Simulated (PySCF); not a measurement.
**Ionisation energy of Ra by level of theory**

Ra [Rn] 7s2 (1S) → Ra⁺ [Rn] 7s1 (2S), as a difference of total energies. Computed with PySCF 2.14 in ANO-RCC-VTZP (9s8p5d3f2g, 97 functions), with the spin-free X2C one-electron Hamiltonian (Gaussian nucleus). Correlated levels: valence: [Rn] frozen; valence and next inner shell: [Xe] 4f14 5d10 frozen. The calculations carry no spin-orbit coupling.

```tsv
method	ionisation energy (eV)
UHF	4.329
LDA	5.471
PBE	5.275
PBE0	5.187
r2SCAN	4.988
MP2 (valence)	4.736
SCS-MP2 (valence)	4.818
MP2 (valence and next inner shell)	5.096
SCS-MP2 (valence and next inner shell)	5.101
```

Question: How much does correlation contribute at MP2 (valence and next inner shell)?

Answer: 5.096 − (4.329) = 0.767 eV, measured against UHF.

Errors of the correlated levels include the incompleteness of this basis and the frozen core.

MP2 underrates the near-degeneracy of ns² with np² in the lower species.

For comparison: 5.278 eV (measured; NIST Atomic Spectra Database, ionization energies).
